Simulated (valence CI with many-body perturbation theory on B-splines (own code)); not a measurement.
No XXXVIII: what the settings do

Computed by configuration interaction combined with many-body perturbation theory (CI+MBPT): five valence electrons over a frozen Dirac-Fock core [Kr] 4d10 4f14, a basis of 6 s, 6 p, 5 d, 3 f, 1 g functions for each j, with the one-electron correlation potential Σ1 (screened to all orders), the two-electron term Σ2, the three-electron term Σ3, Breit, model QED; selected single and double excitations, second order for the rest, scaled by the run's own slope (own B-spline code, finite nucleus).

The last digits are not significant, and no measured levels were compared; by estimate large intervals hold to a few tenths of a per cent, small ones and those within an open d or f shell to about a per cent. The list stops below the first excitations out of the core.

The reference run has the lowest level (5s^2 5p1/2^2 5p3/2) J=3/2 and an ionisation energy of 1339.08 eV. Its largest variational space holds 10000 state functions.

Levels are named by their leading jj configuration (3d3/2^4 stands for four electrons in 3d with j = 3/2), which in mixed levels can hold well under half, so a name can repeat and another be missing.

Reference levels: (5s^2 5p1/2 5p3/2^2) J=3/2 1095240, (5s^2 5p1/2^2 5d3/2) J=3/2 1100310, (5s^2 5p1/2 5p3/2^2) J=5/2 1126750, (5s^2 5p1/2 5p3/2^2) J=1/2 1168380, (5s^2 5p1/2^2 5d5/2) J=5/2 1340710, (5s 5p1/2^2 5p3/2^2) J=5/2 1815120, (5s 5p1/2^2 5p3/2^2) J=1/2 1904570, (5s 5p1/2^2 5p3/2^2) J=3/2 1912170 cm⁻¹.

Rank these changes by the mean size of the shift of these levels, smallest first.
A. Breit term on → off; lowest core n in screening and Σ2 2 → 1
B. three-electron term on → off
C. correlating orbitals by l 3 3 3 2 1 → 0 0 0 0 0
D. size limit of the variational space 10000 → 1500

D (2.6 cm⁻¹), B (230 cm⁻¹), C (340 cm⁻¹), A (7200 cm⁻¹).

Cost: 5 timed runs behind this took 57 to 79 s of wall time each (median 73 s), on one thread of Arm Neoverse V2. The hosts were shared with other jobs, which can slow a run.
